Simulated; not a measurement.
Ideal-gas functions of CH5B2N, SMILES `NB1BC1` at 600 K and 1 bar, from a frequency run at PBE0-D4/def2-TZVP.

Molar mass 52.68 g/mol, point group C1 (symmetry number 1), electronic degeneracy 1, moments of inertia 21.614, 85.103, 104.426 u Å². Harmonic wavenumbers (cm⁻¹, unscaled): 313, 323, 427, 479, 517, 552, 642, 745, 781, 873, 954, 1017, 1145, 1402, 1543, 1648, 2712, 3088, 3152, 3613, 3706.

Use S(trans) = R[1.5 ln M + 2.5 ln T − 1.1517]; rotational temperatures θ = 24.2544 K / I; S(rot) = R[ln(√π/σ · √(T³/θAθBθC)) + 1.5]; for each mode x = 1.438777 ν̃/T, S = R[x/(eˣ − 1) − ln(1 − e⁻ˣ)] and H = RT x/(eˣ − 1); 1 cm⁻¹ = 0.0119627 kJ/mol; R = 8.31446 J/(mol·K).

Task: By hand: the entropy, in J/(mol·K).

Result: Translation 172.8. Rotation: θ = 1.1222, 0.285, 0.2323 K, giving 107.8. Vibration, mode by mode: 10.89, 10.64, 8.47, 7.60, 7.04, 6.56, 5.50, 4.51, 4.22, 3.54, 3.04, 2.70, 2.12, 1.30, 0.99, 0.81, 0.09, 0.04, 0.04, 0.01, 0.01, in all 80.1. Electronic 0.0. Sum 360.7 J/(mol·K).

Task: By hand: H − E and G − E in kJ/mol, counted from the electronic energy.

Result: Zero-point energy ½ × 29632 × 0.0119627 = 177.2; thermal vibration 29.1; translation, rotation and pV give 4 RT = 20.0. H − E = 226.3 kJ/mol, and G − E = 226.3 − 600 × 360.7/1000 = 9.9 kJ/mol.

Vibration gives 22 % of the entropy. The sum counts one conformer and one mirror image; others add a mixing term.

Wall times of runs on this molecule (9 atoms): PBE0-D4/def2-TZVP relaxation, 22 s; PBE0-D4/def2-TZVP vibrational analysis, 94 s. They ran on 2 threads of Arm Neoverse V1. The hosts were shared, and the program was a development build.
